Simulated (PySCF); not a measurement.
Telling isomers of C$_{7}$H$_{13}$ClOSi apart by NMR

[PySCF 2.14.0 with density-fitted response routines: PBE0/pcSseg-1 with gauge-including orbitals; structure optimised with GFN2-xTB; relativity neglected; one averaged value for each set of equivalent atoms; one conformer; isolated molecule]

Chemical shifts δ = σref − σ; ¹H, ¹³C vs TMS, all at this level. Where no couplings were computed, multiplicities follow the n + 1 count of equivalent neighbours, and m marks all less simple cases (inequivalent or close neighbours, rings, F or P nearby). Shifts are as computed. Against solution values, carbons near 30 ppm lie about +3 ppm off and those near 130 ppm about +5 ppm; carbons on Cl a further +6 ppm. Of 1309 compounds with measured shifts, 239 miss one by over three times the rms of a fit or turn the order of signals round; such compounds aren't used in these exercises. Carbons bonded to Cl come out too deshielded.

(1) Tabulate the signals of `C[C@H](Cl)/C(=C\O[SiH3])C1CC1`, `CC(C)=C(C=O)[C@H](C)[SiH2]Cl` and their relative energies.

(2) What is the quickest way to tell C[C@H](Cl)/C(=C\O[SiH3])C1CC1 from CC(C)=C(C=O)[C@H](C)[SiH2]Cl?

Answers

(1) 
```tsv
SMILES	carbon types	δC	δH	E rel. (kcal/mol)
C[C@H](Cl)/C(=C\O[SiH3])C1CC1	1×C 3×CH 2×CH2 1×CH3	137.7, 136.6, 58.4, 27.0, 17.0, 13.5, 9.3	5.66 (s, 1H), 5.61 (q, 1H), 4.98 (s, 3H), 1.57 (d, 3H), 1.48 (m, 1H), 0.98 (m, 1H), 0.95 (m, 1H), 0.32 (m, 1H), 0.13 (m, 1H)	35.7
CC(C)=C(C=O)[C@H](C)[SiH2]Cl	2×C 2×CH 3×CH3	197.2, 166.1, 148.2, 27.8, 24.8, 22.6, 14.4	10.04 (s, 1H), 5.52 (m, 1H), 5.15 (m, 1H), 2.31 (s, 3H), 2.10 (s, 3H), 1.89 (m, 1H), 0.97 (d, 3H)	0.0
```

Energies are electronic energies at PBE0/pcSseg-1 on these geometries, without zero-point or thermal terms, each for the one conformer computed, which needn't be the lowest.

(2) Both give the same number of carbon signals, but DEPT or the intensities differ. The first has an alkene carbon bearing oxygen (CH) at 136.6 ppm, the second an aldehyde carbonyl carbon (CH) at 197.2 ppm. Their most deshielded carbons lie at 137.7 and 197.2 ppm. In the proton spectra the most deshielded non-exchanging signals are 5.66 (s, 1H) and 10.04 (s, 1H).

Time and hardware: of two timed runs behind this (PBE0/pcSseg-1 NMR shielding; inputs of 23 atoms), the shorter took 79 s of wall time and the longer 90 s, on one thread of Arm Neoverse V1. The hosts were shared with other jobs, which can slow a run.
